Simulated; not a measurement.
Reactions of CH3AlCl2O, SMILES `C[O][Al]([Cl])[Cl]`.

Computed with an electronic-structure code on PBE0-D4/def2-TZVP structures; ΔE is electronic, products minus reactants. CBS: MP2 limit from def2 TZ/QZ plus the TZ coupled-cluster correction, frozen cores. This one scheme is used for every species. Elements past krypton have def2 core potentials. For Ga, I, Se, Sn outer-core shells are correlated without core-valence functions, which leaves a few kJ/mol of doubt a bond. Scalar relativity is left out up to krypton. One conformer a species, not always the lowest.

(1) Order these by ΔE at CCSD(T)/CBS, lowest first. (An estimate is asked.)
A. `C[O][Al]([Cl])[Cl]` + `ClB(Cl)[SeH]` → `C[Se]B(Cl)Cl` + `[OH][Al]([Cl])[Cl]`
B. `C[O][Al]([Cl])[Cl]` + HI → `[Cl][Al]([Cl])[I]` + CH₃OH
C. `C[O][Al]([Cl])[Cl]` + CH₃NH₂ → `C[NH][Al]([Cl])[Cl]` + CH₃OH
D. `C[O][Al]([Cl])[Cl]` + `CCOC(=O)CC` → `CC[O][Al]([Cl])[Cl]` + `CCC(=O)OC`
E. `C[O][Al]([Cl])[Cl]` + `CC[N](C)[GaH][CH3]` → `CC[N](C)[Al]([Cl])[Cl]` + `C[O][GaH][CH3]`
F. `C[O][Al]([Cl])[Cl]` + `C[S][Sn][NH2]` → `C[S][Al]([Cl])[Cl]` + `C[O][Sn][NH2]`

Largest T1 diagnostic: 0.017, for `C[O][Sn][NH2]`.

Results:

(1) A (-65.1 kJ/mol), B (-16.5 kJ/mol), D (-2.6 kJ/mol), E (+27.3 kJ/mol), C (+36.0 kJ/mol), F (+51.5 kJ/mol).

Wall times of runs on species here: PBE0-D4/def2-TZVP vibrational analysis (15 runs), 3.6 s to 4.3 min each. They ran on 2 to 4 threads of various AMD EPYC, Arm Neoverse and Intel Xeon processors (where recorded), plus one NVIDIA H100 GPU for one of the runs. Some shared hosts and GPUs; development build.
